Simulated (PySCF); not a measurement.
A PySCF script (with the pyscf-properties extension) for the NMR shieldings of SMILES CC#[N+][BH2-][AsH2], C$_{2}$H$_{7}$AsBN, on a GFN2-xTB geometry:

```python
import basis_set_exchange as bse
import numpy as np
from pyscf import gto, dft
from pyscf.prop import nmr

atoms = """
C    -1.926772   -1.111070   -0.455914
C    -0.956582   -0.112642   -0.120067
N    -0.132384    0.647761    0.163410
B     0.950791    1.521039    0.545216
As    2.579671    0.236135    0.844822
H    -2.358085   -0.894874   -1.433980
H    -1.462025   -2.099042   -0.480524
H    -2.722947   -1.110309    0.289472
H     1.185491    2.267630   -0.353198
H     0.662280    2.063018    1.566762
H     2.374013   -0.573131   -0.420947
H     1.807748   -0.835201    1.593639
"""
names = dict.fromkeys(["C", "N", "B", "As", "H"], "pcSseg-1")
basis = {el: gto.basis.parse(bse.get_basis(n, elements=[el], fmt="nwchem")) for el, n in names.items()}
mol = gto.M(atom=atoms, basis=basis, charge=0, verbose=0)
mf = dft.RKS(mol, xc="PBE0")
mf.grids.level = 2
mf.grids.alignment = dft.numint.BLKSIZE   # the property module wants whole blocks of grid points
mf.conv_tol = 1e-9
mf.kernel()

calc = nmr.RKS(mf)   # GIAO
C = mf.mo_coeff
Co = C[:, mf.mo_occ > 0]
resp = mf.gen_response(singlet=True, hermi=2)
def vind(x):   # induced exchange potential for any number of trial vectors
    d = np.einsum("pi,xij,qj->xpq", C, 2 * x.reshape(-1, C.shape[1], Co.shape[1]), Co, optimize=True)
    return np.einsum("xpq,pi,qj->xij", resp(d - d.transpose(0, 2, 1)), C, Co, optimize=True).ravel()
mo1, _ = nmr.rhf.solve_mo1(calc, with_cphf=vind)
sigma = calc.kernel(mo1)
for i, s in enumerate(sigma):   # ppm
    w = np.linalg.eigvalsh((s + s.T) / 2)
    print("%2d %-2s iso %8.1f  s11 %8.1f  s22 %8.1f  s33 %8.1f" % (i, mol.atom_pure_symbol(i), w.mean(), *w))
```

Question: Give the expected output.

Answer: 
```
 0 C  iso    183.1  s11    173.3  s22    176.6  s33    199.5
 1 C  iso     62.6  s11    -21.3  s22      0.4  s33    208.6
 2 N  iso     34.9  s11   -139.4  s22   -102.0  s33    346.0
 3 B  iso    140.8  s11    128.5  s22    136.3  s33    157.5
 4 As iso   1701.5  s11   1508.2  s22   1639.6  s33   1956.5
 5 H  iso     29.2  s11     24.4  s22     26.9  s33     36.5
 6 H  iso     29.2  s11     24.2  s22     27.8  s33     35.5
 7 H  iso     29.2  s11     24.4  s22     27.0  s33     36.3
 8 H  iso     29.6  s11     25.4  s22     29.5  s33     33.9
 9 H  iso     29.6  s11     25.4  s22     29.5  s33     33.8
10 H  iso     29.7  s11     24.4  s22     25.1  s33     39.6
11 H  iso     29.8  s11     24.5  s22     25.2  s33     39.7
```

These numbers come from an equivalent density-fitted implementation of the same equations, which agrees with the script to about 0.01 ppm for H and up to a few tenths of a ppm for heavy atoms, so last digits may differ.

Relativistic effects, spin–orbit coupling among them, are left out; they matter for As and for the light atoms bonded to it.

Size and cost of the density-fitted run: 144 basis functions, 27 s wall time on 1 thread of an Arm Neoverse N1, shared host; peak memory 0.66 GiB.
